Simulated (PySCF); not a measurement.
The PySCF input:
```python
from pyscf import gto, scf

mol = gto.M(
    atom='''
S     0.10558214   -0.00190789    0.04613646
H    -0.31822157    0.99705449   -0.76565970
H    -0.35082551   -0.98045104   -0.77282250
H    -1.02026722    0.01392277    0.80029891
''',
    basis='aug-cc-pvdz',
    charge=1,
    verbose=4,
)

mf = scf.RHF(mol)
mf.kernel()
```

Problem. What number of basis functions does PySCF with HF/aug-cc-pVDZ give?

Solution. 54

Problem. Give the total energy at the level HF/aug-cc-pVDZ.

Solution. -398.9750 Eh

Problem. Estimate the HOMO-LUMO gap that HF/aug-cc-pVDZ returns for this input.

Solution. 17.65 eV
